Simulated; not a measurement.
Input:

Input:
```yaml
crystal:
  periodic: [false, false, false]
  atoms:
    - {symbol: Br, position_ang: [-0.00000000, -0.00000000, -1.76654860]}
    - {symbol: B, position_ang: [0.00000000, 0.00000000, 0.00000000]}
    - {symbol: Br, position_ang: [0.00000000, 0.00000000, 1.76654860]}
basis:
  gaussian:
    orbitals: aug-cc-pVDZ
total_charge: 1
magnetization: {spin_polarized: false}
correlation: {method: ccsd_t, electrons: outside_noble_gas}
output: {forces: true}
```

Predict the final energy.

-5169.55505 Eh (CCSD(T)/aug-cc-pVDZ). The basis has 95 functions.
